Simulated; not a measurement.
Np LXXI, 23 electrons, occupied as [Ar] 3d4 5d1 (not the ground configuration).

All-electron calculation, Dirac Kohn-Sham, PBE, spin-unpolarised, spherical densities, point nucleus; open shells are shared between the two j in proportion to 2j + 1. Program: a radial shooting solver on a logarithmic mesh with Libxc functionals.

Energy parts (eV):
| part | energy |
|---|---|
| total | -636443.46 |
| kinetic | 814366.44 |
| electron-nucleus | -1516862.60 |
| Hartree | 73656.99 |
| exchange-correlation | -7604.28 |

Orbitals (lengths in bohr, moments of r in powers of bohr; <r^-3> diverges for s and p1/2):
orbital  occ.  eigenvalue (eV)  <r^-3>
1s1/2       2        -124481.2       -
2s1/2       2        -27700.64       -
2p1/2       2        -26949.84       -
2p3/2       4        -22862.51   37250
3s1/2       2        -10501.89       -
3p1/2       2        -10199.57       -
3p3/2       4        -9151.410   10430
3d3/2     1.6        -8737.199    1888
3d5/2     2.4        -8515.505    1448
5d3/2     0.4        -2939.529   379.8
5d5/2     0.6        -2897.178   283.5

The highest occupied level is 5d5/2 at -2897.2 eV. Summed over all electrons, <r^2> = 0.5163 bohr^2, which gives a Langevin (diamagnetic) susceptibility term of -0.409 x 10^-6 cm^3/mol.

Timing: the run behind this needed 0.12 s on one thread (processor not recorded).
